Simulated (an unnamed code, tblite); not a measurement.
Cost and result up the ladder for dibenziodolium, `c1ccc2c(c1)[I+]c1ccccc1-2` (21 atoms). Charge 1, multiplicity 1. Geometry: PBE-D4/def2-SVP.

The unnamed code on 4 threads of Arm Neoverse V1 on a shared host; xTB runs through tblite. Times are rough, summed over both states, and most runs start from the orbitals of an earlier one. PBE0-D4/def2-SVP serves as the yardstick here, not as an exact answer. The other state is a triplet.

In the def2 sets I takes a core potential; there is no spin–orbit coupling. The xTB rows come from tblite. HOMO above LUMO, or a gap near zero within one spin, warns that the state may not be the lowest or that an electron is smeared out.

xTB has no spin-polarisation term.

```csv
level,functions,wall time,vertical triplet (eV),difference from PBE0-D4/def2-SVP (eV),remarks
GFN2-xTB,65,–,3.05,0.32,–
GFN1-xTB,73,–,3.09,0.36,–
PBE-D4/def2-SVP,234,32 s,2.65,-0.09,gap within one spin near zero (triplet)
PBE0-D4/def2-SVP,234,48 s,2.73,0.00,–
```
